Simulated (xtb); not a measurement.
xtb input (GFN-FF):

```bash
xtb mol.xyz --gfnff --opt tight --chrg 1 --uhf 0
```
mol.xyz:
```
4

F      1.35220294     0.02690012    -0.15770586
S     -0.03514699    -0.03522348     0.44455899
F     -0.65725713     1.17090359    -0.22593232
F     -0.63246229    -1.13518419    -0.40668892
```

End of the output:

```
         :::::::::::::::::::::::::::::::::::::::::::::::::::::
         ::                     SUMMARY                     ::
         :::::::::::::::::::::::::::::::::::::::::::::::::::::
         :: total energy               1.235283145429 Eh    ::
         :: gradient norm              0.000019423037 Eh/a0 ::
         ::.................................................::
         :: bond energy               -0.277203974884 Eh    ::
         :: angle energy               0.000317479608 Eh    ::
         :: torsion energy             0.000000000000 Eh    ::
         :: repulsion energy           0.018486246675 Eh    ::
         :: electrostat energy         1.494512440751 Eh    ::
         :: dispersion energy         -0.000829046721 Eh    ::
         :: HB energy                  0.000000000000 Eh    ::
         :: XB energy                  0.000000000000 Eh    ::
         :: bonded atm energy          0.000000000000 Eh    ::
         :: external energy            0.000000000000 Eh    ::
         :: add. restraining           0.000000000000 Eh    ::
         :: total charge               1.000000000000 e     ::
         :::::::::::::::::::::::::::::::::::::::::::::::::::::

           -------------------------------------------------
          |                Property Printout                |
           -------------------------------------------------

molecular dipole:
                 x           y           z       tot (Debye)
 q only:       -0.077      -0.078       0.980       2.505
           -------------------------------------------------
          |                Geometry Summary                 |
           -------------------------------------------------

      molecular mass/u    :       89.0599969
   center of mass at/Å    :       -0.0009164      -0.0009184       0.0115907
  moments of inertia/u·Å² :        0.6382522E+02   0.6382522E+02   0.9466702E+02
rotational constants/cm⁻¹ :        0.2641218E+00   0.2641218E+00   0.1780729E+00

optimized geometry written to: xtbopt.xyz

           -------------------------------------------------
          | TOTAL ENERGY                1.235283145429 Eh   |
          | GRADIENT NORM               0.000019423037 Eh/α |
           -------------------------------------------------
########################################################################
[WARNING] Runtime exception occurred
-1- gfnff_setup: Could not read topology file.
########################################################################

------------------------------------------------------------------------
------------------------------------------------------------------------
 total:
 SCF:
 ANC optimizer:
```
